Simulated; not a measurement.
All-electron atom: I IV in [Kr] 4d10 5s1 5p2 5d1 (not the ground configuration). All-electron calculation, scalar-relativistic Kohn-Sham, RPBE, spin-polarised, spherical densities, finite nucleus; open shells are filled with parallel spins first (spin-orbit coupling, left out, can overturn this in heavy ions); Fermi nuclear charge, rms radius 4.75 fm. Program: a radial shooting solver on a logarithmic mesh with Libxc functionals.

Local quantities along the radius. ELF = 1/(1 + alpha^2) is the electron localisation function; alpha = (tau - tau_W)/tau_unif compares the Pauli kinetic energy density with that of the uniform gas (summed over spins). tau is taken from the large components.

```
   r/bohr * ELF (the largest magnitude, 0.999, reaches the edge; | marks zero)
 0.001266 |                                                      *
 0.001703 |                                                      *
 0.002271 |                                                      *
 0.003029 |                                                      *
 0.004072 |                                                      *
 0.005432 |                                                      *
 0.007245 |                                                      *
  0.00974 |                                                      *
  0.01299 |                                                     *
  0.01733 |                                                   *
  0.02311 |                                           *
  0.03107 |                         *
  0.04144 |                 *
  0.05527 |                          *
  0.07431 |                                       *
  0.09911 |                                      *
   0.1322 |                      *
   0.1777 |                    *
    0.237 |                                     *
   0.3162 |                                       *
   0.4251 |              *
   0.5669 |                    *
   0.7562 |                                         *
    1.017 |                                  *
    1.356 |               *
    1.808 |                        *
    2.431 |                              *
    3.243 |           *
    4.325 | *
    5.815 *
    7.756 *
```

On this mesh the ELF has minima near r = 0.041, 0.15, 0.49, 1.4 bohr, which separate the shells, and maxima near 0.086 (0.75), 0.27 (0.76), 0.76 (0.77), 2.1 (0.59).

Self-consistent cycle (total energy in hartree, residual of the potential): 1: -7106.861685, 1e+01; 2: -7111.789356, 5e+00; 3: -7113.392946, 5e-01; 4: -7113.403995, 2e-01; 5: -7113.408765, 2e-02; 6: -7113.409386, 4e-03; 7: -7113.409394, 2e-04; 8: -7113.409393, 1e-04; 9: -7113.409392, 1e-05; 10: -7113.409392, 3e-06; 11: -7113.409392, 4e-06; 12: -7113.409392, 2e-07; 13: -7113.409392, 2e-08; 14: -7113.409392, 2e-09.

The calculation behind this took 0.32 s on one thread (processor not recorded).
